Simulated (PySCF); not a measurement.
**Excitation energy of Bk²⁺ by level of theory**

Bk²⁺ [Rn] 5f9 (high-spin determinant) → Bk²⁺ [Rn] 5f8 7p1 (high-spin determinant), as a difference of total energies. All numbers are calculated (PySCF 2.14, scalar relativity by spin-free X2C-1e, in cc-pVDZ-X2C (9s8p6d4f1g, 100 functions)). Correlated levels: valence: [Xe] 4f14 5d10 frozen. The calculations carry no spin-orbit coupling.

| method | excitation energy (eV) |
| --- | --- |
| UHF | 4.595 |
| MP2 (valence) | 6.861 |
| SCS-MP2 (valence) | 6.925 |
| CCSD (valence) | 6.330 |
| CCSD(T) (valence) | 6.427 |

**Question.** How much does correlation contribute at CCSD(T) (valence)?

**Answer.** 6.427 − (4.595) = 1.832 eV, measured against UHF.

A first-order spin-orbit estimate (lowest level to lowest level, LS coupling) adds 0.747 eV.

The basis was made for the ground configuration and has no added diffuse functions, so the excitation energy can come out too high.

One determinant can mix LS terms or lose the atom's symmetry, so its energy needn't be that of a pure term.
